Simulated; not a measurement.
One step, two centres

1,2-elimination, with the central atom changed down its group and all else kept; in the first member these bonds form or tighten: C–H; these break or loosen: C–Ga, H–N.

Gas-phase electronic energies, without zero-point energy, by CCSD(T) at an estimated basis limit (MP2 extrapolated from triple and quadruple zeta, plus CCSD(T) − MP2 in triple zeta); the program, def2-TZVPP and QZVPP, frozen cores, core potentials past krypton, on PBE0-D4/def2-TZVP structures. Extrapolation: Hartree–Fock as exp(−7.88 √X), correlation as X^−2.97. All energies, in eV, count from the reactant; the end structure is reached by relaxing down from the saddle. Brackets give SMILES, or, where every atom is bracketed, only which atoms are joined. Steps whose reference was doubtful or whose search ended elsewhere are left out.

| reactants | products | saddle | end structure | saddle by PBE-D4/TZ |
| --- | --- | --- | --- | --- |
| C₂H₈GaN ([CH3][Ga]([CH3])[NH2]) | CH₄GaN ([CH3][Ga][NH]) + CH₄ | ? | 2.064 | 2.884 |
| C₂H₈InN ([CH3][In]([CH3])[NH2]) | CH₄InN ([CH3][In][NH]) + CH₄ | 3.017 | 1.705 | 2.636 |

Question: What is the height of the saddle for C₂H₈GaN ([CH3][Ga]([CH3])[NH2])? (An estimate is asked for; the value comes from the calculation.)

Answer: Computed: 3.295 eV relative to the reactant, the higher of the two.

Question: How do the PBE-D4 saddles lie against the coupled-cluster estimate?

Answer: Both lower, by 0.381 to 0.411 eV.

T1 diagnostic: at most 0.021. The restricted Hartree–Fock reference is unstable towards an unrestricted one at one or more of these structures. The filled d shells of Ga, In are correlated in sets not built for that, so values that involve them are less sure.

For scale, one of the runs: CCSD(T)/def2-TZVPP, 255 basis functions, launched by `dft run in.yaml --threads 8 --pin off --events-out ev --progress --plain --max-ram 19148MiB`. Time: 110 s of wall clock on 8 CPU threads of an Arm Neoverse V2; the host was shared. Peak host memory: 6.3 GiB.
